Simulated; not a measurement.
Fr11+, configuration [Xe] 4f14 5d8 (the NIST ground configuration).

Method: scalar-relativistic Kohn-Sham, PBE, spin-polarised, spherical densities, finite nucleus; open shells are filled with parallel spins first (spin-orbit coupling, left out, can overturn this in heavy ions); Fermi nuclear charge, rms radius 5.6951 fm; computed with a radial shooting solver on a logarithmic mesh with Libxc functionals.

Energy parts (eV):
| part | energy |
|---|---|
| total | -658922.51 |
| kinetic | 758055.50 |
| electron-nucleus | -1641649.75 |
| Hartree | 236150.02 |
| exchange-correlation | -11478.27 |

Orbitals (lengths in bohr, moments of r in powers of bohr; r(max) is where P^2 peaks; r(90%) holds 90 % of the orbital's charge):
| orbital | occ. | eigenvalue (eV) | <r> | <1/r> | r(max) | r(90%) |
|---|---|---|---|---|---|---|
| 1s up | 1 | -101482.7 | 0.01480 | 111.3 | 0.008955 | 0.0273 |
| 1s down | 1 | -101482.7 | 0.01480 | 111.3 | 0.008955 | 0.0273 |
| 2s up | 1 | -18708.35 | 0.06222 | 26.21 | 0.05253 | 0.0970 |
| 2s down | 1 | -18708.00 | 0.06222 | 26.21 | 0.05253 | 0.0970 |
| 2p up | 3 | -15849.04 | 0.05719 | 22.50 | 0.04426 | 0.0934 |
| 2p down | 3 | -15848.74 | 0.05719 | 22.50 | 0.04426 | 0.0934 |
| 3s up | 1 | -4743.644 | 0.1605 | 9.698 | 0.1483 | 0.236 |
| 3s down | 1 | -4743.496 | 0.1605 | 9.698 | 0.1483 | 0.236 |
| 3p up | 3 | -3937.288 | 0.1635 | 8.640 | 0.1497 | 0.245 |
| 3p down | 3 | -3937.125 | 0.1635 | 8.640 | 0.1497 | 0.245 |
| 3d up | 5 | -3175.358 | 0.1484 | 8.066 | 0.1221 | 0.230 |
| 3d down | 5 | -3175.091 | 0.1484 | 8.066 | 0.1221 | 0.230 |
| 4s up | 1 | -1275.929 | 0.3500 | 4.210 | 0.3315 | 0.501 |
| 4s down | 1 | -1275.601 | 0.3500 | 4.210 | 0.3316 | 0.501 |
| 4p up | 3 | -1011.645 | 0.3747 | 3.751 | 0.3517 | 0.542 |
| 4p down | 3 | -1011.340 | 0.3747 | 3.751 | 0.3518 | 0.542 |
| 4d up | 5 | -724.7951 | 0.3908 | 3.385 | 0.3558 | 0.579 |
| 4d down | 5 | -724.4374 | 0.3907 | 3.386 | 0.3559 | 0.579 |
| 4f up | 7 | -413.4336 | 0.3956 | 3.027 | 0.3138 | 0.618 |
| 4f down | 7 | -413.0191 | 0.3952 | 3.029 | 0.3138 | 0.618 |
| 5s up | 1 | -386.6175 | 0.7417 | 1.862 | 0.7012 | 1.05 |
| 5s down | 1 | -384.8681 | 0.7405 | 1.867 | 0.7001 | 1.04 |
| 5p up | 3 | -306.7116 | 0.8284 | 1.626 | 0.7760 | 1.18 |
| 5p down | 3 | -304.6948 | 0.8275 | 1.629 | 0.7749 | 1.18 |
| 5d up | 5 | -216.3941 | 0.9647 | 1.360 | 0.8835 | 1.39 |
| 5d down | 3 | -214.2778 | 0.9655 | 1.360 | 0.8826 | 1.39 |
| 6s up | 0 | -165.9246 | 1.464 | 0.9120 | 1.420 | 2.03 |
| 6s down | 0 | -164.7065 | 1.469 | 0.9069 | 1.425 | 2.04 |
| 6p up | 0 | -139.6970 | 1.644 | 0.8044 | 1.604 | 2.28 |
| 6p down | 0 | -138.7388 | 1.650 | 0.8003 | 1.609 | 2.29 |

The highest occupied level is 5d down at -214.28 eV. The spin density at the nucleus is -24.69 e/bohr^3 (1s -0.55, 2s -5.34, 3s 0.24, 4s 5.52, 5s -24.56).

The run behind this took 0.3 s of wall time on one thread (processor not recorded).
